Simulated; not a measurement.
Kinetic energies: the exact non-interacting value of the Kohn-Sham orbitals and orbital-free approximations, as 100 (|E| - |E exact|)/|E exact|, negative where the magnitude is too small. Species: Po4+ [Hg]; Cl7+ [Ne]; Tl2+ [Xe] 4f14 5d10 6s1; B4+ 1s1. Calculated with a radial shooting solver on a logarithmic mesh with Libxc functionals: non-relativistic Kohn-Sham, r2SCAN, spin-polarised, spherical densities, point nucleus; meta-GGA in the generalised Kohn-Sham scheme. Every spin shell is full or empty, so the densities are truly spherical. Functionals are evaluated on that one density, not self-consistently.

functional          Po4+     Cl7+     Tl2+      B4+
exact (hartree)  20673.2  444.805  18960.9  12.5002
Thomas-Fermi       -4.53    -7.07    -4.59    -8.29
von Weizsacker    -65.15   -38.08   -64.73    0.00
TF + vW/9          -0.66    -0.19    -0.67    +2.83
TF + vW/5          +2.44    +5.32    +2.46   +11.71
LC94               +0.04    +0.45    +0.03    +2.31
APBEK              +0.06    +0.55    +0.05    +2.16
revAPBEK           +0.20    +0.93    +0.19    +3.05
Perdew 92          -0.65    -0.17    -0.66    +2.85
Thakkar            -0.77    +0.23    -0.77    +2.51
Pearson            -0.81    -1.35    -0.83    -2.26
LKT               +15.65   +31.92   +15.86   +62.70
PG1               +12.20   +26.10   +12.36   +55.39
DePristo-Kress     -0.18    +0.45    -0.19    +3.01
Ernzerhof          -0.45    +0.63    -0.46    +6.77

Time and hardware: 4 timed runs behind this needed 0.08 to 0.42 s of wall time each, on one thread (processor not recorded).
